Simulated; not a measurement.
Cu(py)(CF3) (C₆H₅CuF₃N). The state is a triplet with charge 0. Geometry PBE-D4/def2-SVP, that of the neutral singlet.

```xyz
16

Cu    1.587    0.701    0.606
N    -0.072   -0.034   -0.025
C    -0.240   -1.374   -0.133
C    -1.432   -1.946   -0.589
C    -2.496   -1.105   -0.948
C    -2.322    0.282   -0.837
C    -1.100    0.778   -0.373
H     0.618   -1.999    0.160
H    -1.518   -3.040   -0.658
H    -3.446   -1.526   -1.311
H    -3.126    0.983   -1.106
H    -0.923    1.860   -0.270
C     3.257    1.444    1.236
F     3.323    1.587    2.605
F     3.527    2.701    0.737
F     4.362    0.689    0.905
```

At PBE-D4/def2-TZVP, r2SCAN-D4/def2-TZVP the gap within one spin of the charge 0 triplet nearly closes, so an electron or hole may be smeared out by delocalisation error. At PBE0-D4/def2-TZVP a singlet of charge 0 lies 3.50 eV below the triplet at the same geometry.

(1) Estimate the α-spin orbital energies around the gap (eV) with PBE-D4/def2-TZVP, r2SCAN-D4/def2-TZVP, PBE0-D4/def2-TZVP.

Results:

(1) 
| orbital | PBE-D4/def2-TZVP | r2SCAN-D4/def2-TZVP | PBE0-D4/def2-TZVP |
| --- | --- | --- | --- |
| HOMO−5 | -7.87 | -8.50 | -10.03 |
| HOMO−4 | -7.49 | -7.85 | -9.49 |
| HOMO−3 | -7.31 | -7.68 | -9.04 |
| HOMO−2 | -7.06 | -7.46 | -8.48 |
| HOMO−1 | -7.03 | -7.29 | -7.68 |
| HOMO | -2.49 | -2.66 | -3.13 |
| LUMO | -1.84 | -1.62 | -0.91 |
| LUMO+1 | -1.14 | -0.93 | -0.64 |
| LUMO+2 | -0.90 | -0.72 | -0.37 |
| LUMO+3 | -0.29 | -0.16 | -0.05 |
| LUMO+4 | 0.86 | 1.61 | 1.84 |
| LUMO+5 | 1.37 | 1.91 | 1.90 |
| β HOMO | -6.48 | -6.49 | -7.06 |
| β LUMO | -6.47 | -6.47 | -6.05 |

Wall times with 16 atoms in the input: PBE-D4/def2-TZVP single point, 7.5 s; r2SCAN-D4/def2-TZVP single point, 12 s; PBE0-D4/def2-TZVP single point, 20 s. They ran on one NVIDIA H100 GPU, with 2 threads of AMD EPYC 7R13. Launch command: `dft run in.yaml --threads 2 --pin off --events-out ev --progress --plain --max-ram 22528MiB --backend cuda --devices 0, --max-vram 18GiB`. This isn't a like-for-like benchmark. The hosts and some GPUs were shared, and the program was a development build.
